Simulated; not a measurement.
Starting geometry of a relaxation: [C3H9Ge]+ (intended: bonds 2 C–C, 1 C–Ge, 6 C–H, 3 Ge–H), torsions set: C1-C2-C3-H8 = 90 deg, C1-C2-Ge4-H11 = 60 deg.

```xyz
13

C     -0.3942     1.4709    -0.2106
C     -0.1745     0.0633    -0.0213
C     -1.2722    -0.8551     0.1024
Ge     1.7058    -0.6197     0.0173
H     -1.3759     1.7345    -0.6074
H     -0.3319     1.9106     0.7981
H      0.4201     1.9548    -0.7574
H     -1.6284    -1.2842    -0.8327
H     -1.0065    -1.6441     0.8212
H     -2.0965    -0.3501     0.6283
H      2.3982     0.0585     1.1430
H      1.4941    -2.0748     0.2567
H      2.2623    -0.3647    -1.3375
```
Charge +1, spin multiplicity 1.

The numbers are results of PBE0/def2-TZVP, restricted, not measurements.

After 9 energy evaluations the energy has fallen by 6.98 kcal/mol and the intended bonds are there. The end point (C1): probably a shallow saddle point (41i cm⁻¹; another run reaches a lower structure with the same bonds). The set torsions now read 99, 58°. The lowest imaginary mode moves mainly H11, H13, H12.
A push along the imaginary mode changes the energy by only 0.00 kcal/mol: the bonds are those of the previous point (now against before: essentially the same conformation, with the GeH3 group turned slightly). The end point (C1): probably a shallow saddle point (40i cm⁻¹; another run reaches a lower structure with the same bonds). The set torsions now read 99, 66°. The lowest imaginary mode moves mainly H11, H13, H12.
Pushed off the saddle, the structure relaxes by a further 0.05 kcal/mol and now the bonds are those of the previous point (now against before: another conformation, C–C–Ge–H torsions 26/33/85/93/149/156° against 6/52/66/114/129/174°). The end point (C1): minimum. The set torsions now read 94, 93°.

Final geometry:
Distances (Å): C1–C2 1.443, C1–H5 1.092, C1–H6 1.115, C1–H7 1.091, C2–C3 1.442, C2–Ge4 2.011, C3–H8 1.116, C3–H9 1.091, C3–H10 1.092, Ge4–H11 1.532, Ge4–H12 1.526, Ge4–H13 1.524; angles (°): C2–C1–H5 115.1, C2–C1–H6 101.0, C2–C1–H7 114.8, H5–C1–H6 106.1, H5–C1–H7 113.5, H6–C1–H7 104.5, C1–C2–C3 119.8, C1–C2–Ge4 120.8, C3–C2–Ge4 119.4, C2–C3–H8 100.3, C2–C3–H9 115.2, C2–C3–H10 115.1, H8–C3–H9 104.7, H8–C3–H10 105.9, H9–C3–H10 113.6, C2–Ge4–H11 100.9, C2–Ge4–H12 105.0, C2–Ge4–H13 106.9, H11–Ge4–H12 112.7, H11–Ge4–H13 113.9, H12–Ge4–H13 115.7.

Bonds are judged by distance (1.2 times the sum of covalent radii, 1.32 for bridging hydrogen, 1.5 where pieces are held stiffly; atoms across a flat four-ring of two O, N, S or halogen bridges, and doubly bridged s-block atoms, are not joined).
